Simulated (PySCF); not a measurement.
Highest orbital energy against ionisation energy along group 16

Calculated with PySCF 2.14, no spin-orbit coupling. Each cell gives −ε(HOMO) / ΔSCF in eV; NIST values include spin-orbit coupling, (s) semi-empirical, (t) theoretical.

```
                                                                                    species              UHF              LDA              PBE             PBE0           r2SCAN  NIST (lowest levels)
    O+ (aug-cc-pVTZ with one added diffuse shell each of s, p, d, f type, non-relativistic)  36.195 / 34.567  26.438 / 35.571  26.372 / 35.271  28.977 / 35.305  27.289 / 35.473                35.121
S+ (aug-cc-pV(T+d)Z with one added diffuse shell each of s, p, d, f type, non-relativistic)  23.463 / 22.721  17.890 / 23.399  17.929 / 23.321  19.497 / 23.388  18.468 / 23.522                23.338
  Se+ (aug-cc-pVTZ-PP with one added diffuse shell each of s, d, f type with ECP10MDF, ECP)  21.425 / 20.842  16.382 / 21.392  16.356 / 21.239  17.809 / 21.349  16.889 / 21.547         21.196 ± 0.01
     Te+ (aug-cc-pVTZ-PP with one added diffuse shell each of d, f type with ECP28MDF, ECP)  18.833 / 18.359  14.590 / 18.935  14.530 / 18.758  15.794 / 18.861  14.988 / 19.012            18.6 ± 0.4
     Po+ (aug-cc-pVTZ-PP with one added diffuse shell each of d, f type with ECP60MDF, ECP)  17.905 / 17.474  13.901 / 18.046  13.804 / 17.838  15.010 / 17.941  14.252 / 18.071        19.3 ± 1.7 (s)
```

Question: How far is −ε(HOMO) from ΔSCF on average for each method, and why?

Answer: UHF 0.77 eV; LDA -5.63 eV; PBE -5.49 eV; PBE0 -3.95 eV; r2SCAN -5.15 eV. Hartree-Fock orbital energies lack relaxation and so exceed the ΔSCF value; semilocal functionals have convex E(N) from self-interaction, so their HOMO lies far too high; exact exchange moves hybrids part of the way back.
